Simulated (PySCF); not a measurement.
Nuclear repulsion and electron count by hand

System: acetylene (C2H2), singlet, geometry from GFN2-xTB. Level: PBE0/cc-pVTZ run with PySCF. Sums are taken with unrounded values, so a last digit can differ.

Coordinates (Å):

```
atom        x        y         z
----  -------  -------  --------
C1    0.00000  0.00000  -0.59686
C2    0.00000  0.00000   0.59686
H3    0.00000  0.00000   1.64657
H4    0.00000  0.00000  -1.64657
```

Question: Work out the nuclear repulsion energy and the numbers of alpha and beta electrons.

Answer: In atomic units each pair adds Z_i Z_j / r_ij, with r in bohr (1 bohr = 0.529177 Å).
| pair | r (Å) | r (bohr) | Z_i Z_j | term (Eh) |
|---|---|---|---|---|
| C1-C2 | 1.1937 | 2.2558 | 36 | 15.9588 |
| C1-H3 | 2.2434 | 4.2395 | 6 | 1.4153 |
| C1-H4 | 1.0497 | 1.9837 | 6 | 3.0247 |
| C2-H3 | 1.0497 | 1.9837 | 6 | 3.0247 |
| C2-H4 | 2.2434 | 4.2395 | 6 | 1.4153 |
| H3-H4 | 3.2931 | 6.2232 | 1 | 0.1607 |
The sum is 24.9994 Eh; PySCF gives 24.9994 Eh. The atomic numbers add up to 14, so at charge +0 there are 14 electrons; multiplicity 1 means 0 unpaired, so 7 alpha and 7 beta.
